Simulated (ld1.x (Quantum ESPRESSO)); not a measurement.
# Cu: excitation energies, all-electron against TM

```
Element                 : copper (Cu)
Generator               : ld1.x (Quantum ESPRESSO) 7.5
Type                    : norm-conserving Troullier–Martins (Kleinman–Bylander form)
Functional              : LDA (PZ)
Relativity              : fully relativistic
Frozen core             : [Ne]
Valence charge          : 19
Reference configuration : 3s2 3p6 3d10 4s1 4p0
Partial waves           : 3p (bound): rc 0.85 bohr; 3d (bound): rc 1.45 bohr; 3s (bound): rc 1.00 bohr
Local potential         : the s channel
Core correction         : Bessel-smoothed model core inside 0.60 bohr
```

Open shells are filled in proportion to 2j + 1 (rel_dist='average').

Occupied shells without a wave of their own: 4s. They enter only through the test configuration that unscreens the potential, and ld1.x also counts them in the model core charge.

Energies are relative to the spin-unpolarised reference configuration 3s2 3p6 3d10 4s1 4p0; without spin polarisation the order of configurations can differ from experiment. The frozen-core shift is the all-electron ΔE with the core orbitals held at their reference shape minus the fully relaxed ΔE.

ld1.x takes every shell without a wave as core, so the model core holds the 4s electrons as well and exchange and correlation see them twice. This cancels in the reference configuration, but the file is broken for other ones, and its errors say nothing about a proper core correction.

```csv
valence configuration,charge,ΔE all-electron (eV),error AE − PS (meV),frozen-core shift (meV)
3s2 3p6 3d10 4s0 4p0,+1,8.435,-664,+0.1
3s2 3p6 3d9 4s0 4p0,+2,30.123,-1196,0.0
3s2 3p6 3d8 4s0 4p0,+3,69.486,-1758,+0.2
3s2 3p6 3d10 4s0.5 4p0,+0.5,3.303,-256,0.0
3s2 3p6 3d7 4s0 4p0,+4,129.516,-2138,+0.7
3s2 3p6 3d9 4s1 4p1,0,6.935,+50,+0.1
3s1 3p6 3d10 4s1 4p0,+1,121.725,-269,+4.2
```

Levels in the configuration 3s2 3p6 3d10 4s0.5 4p0:

```tsv
level	all-electron (eV)	pseudo (eV)
3s j=1/2	-118.253	-118.479
3p j=1/2	-77.902	-78.123
3p j=3/2	-75.312	-75.534
3d j=3/2	-9.629	-9.848
3d j=5/2	-9.357	-9.575
4s j=1/2	-8.396	-9.047
```

A Bessel basis up to 400 Ry misses an occupied level by 0.06 Ry, so cutoffs and ghosts were not judged. The potential misses its own reference levels by up to 0.4 eV.

Run time: the run behind this took 2.2 s of wall time on one thread (processor not recorded).
